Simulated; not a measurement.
A nudged elastic band was laid between two geometries of BF2H + H3P (8 atoms, charge 0, multiplicity 1).

Method: RKS PBE-D4/def2-SVP.

```json
{
  "movable images": "5",
  "climbing image": "yes",
  "spring": "5.0 eV/Å²",
  "optimiser": "quadratic models (default)",
  "start path": "through a guess of the saddle point",
  "force threshold": "0.05 eV/Å",
  "iteration limit": "60",
  "end points": "relaxed"
}
```

Initial state:

```xyz
8
Properties=species:S:1:pos:R:3
B 0.028 0.380 -0.088
H -0.137 0.789 1.039
F 1.245 0.282 -0.608
F -1.003 0.057 -0.858
P 0.235 -3.055 1.068
H -0.758 -2.562 0.148
H 1.293 -2.332 0.411
H -0.005 -1.981 2.000
```

Final state:

```xyz
8
Properties=species:S:1:pos:R:3
B 0.056 -0.744 -0.326
H 0.093 0.757 2.292
F 1.088 0.098 -0.302
F -1.103 -0.269 -0.778
P 0.191 -2.528 0.403
H -0.568 -3.153 -0.644
H 1.478 -2.806 -0.171
H -0.338 0.223 2.638
```

Question: Which bonds break or form, and what moves?

Answer: Bonds broken: B1–H2, P5–H8. Bonds formed: B1–P5, H2–H8. BF2H + H3P becomes BF2H2P + H2.

Question: Give the energies along the band, and the barrier.

Answer: The forces met the threshold. The highest image is number 3 of 0 to 6, 1.49 eV above the first end and 1.37 eV above the last; the last end lies 0.11 eV above the first. A vibrational analysis at the climbing image gives one clearly imaginary mode, 1005i cm⁻¹: a first-order saddle point. The orbitals stay closed-shell, which can raise the energy where a bond breaks towards radicals; this wasn't checked here.

| image | path coordinate (Å) | energy (eV) | B1–H2 (Å) | P5–H8 (Å) | B1–P5 (Å) |
| --- | --- | --- | --- | --- | --- |
| 0 | 0.00 | 0.00 | 1.21 | 1.44 | 3.63 |
| 1 | 0.72 | 0.03 | 1.21 | 1.44 | 3.38 |
| 2 | 1.44 | 0.32 | 1.22 | 1.49 | 2.81 |
| 3 | 2.16 | 1.49 | 1.38 | 1.85 | 2.23 |
| 4 | 2.94 | 0.50 | 2.03 | 2.36 | 1.96 |
| 5 | 3.73 | 0.15 | 2.67 | 2.94 | 1.93 |
| 6 | 4.52 | 0.11 | 3.02 | 3.58 | 1.93 |

Question: What is the geometry of the highest image?

Answer: 
```xyz
8
Properties=species:S:1:pos:R:3:forces:R:3
B 0.070 -0.348 0.176 0.00 0.00 0.00
H -0.141 0.379 1.332 0.00 0.00 0.00
F 1.284 0.019 -0.304 0.00 0.00 0.00
F -1.034 -0.192 -0.595 0.00 0.00 0.00
P 0.156 -2.430 0.971 0.00 0.00 0.00
H -0.733 -2.691 -0.124 0.00 0.00 0.00
H 1.361 -2.498 0.195 0.00 0.00 0.00
H -0.066 -0.660 1.462 0.00 0.00 0.00
```

Question: What are the harmonic wavenumbers there?

Answer: 1005i, 91, 225, 268, 479, 585, 598, 710, 841, 1005, 1055, 1152, 1179, 1336, 1941, 2087, 2353, 2379 cm⁻¹.

The run took 3.5 min on 1 thread of Arm Neoverse V2, with other jobs on the host, peak memory 0.14 GiB.
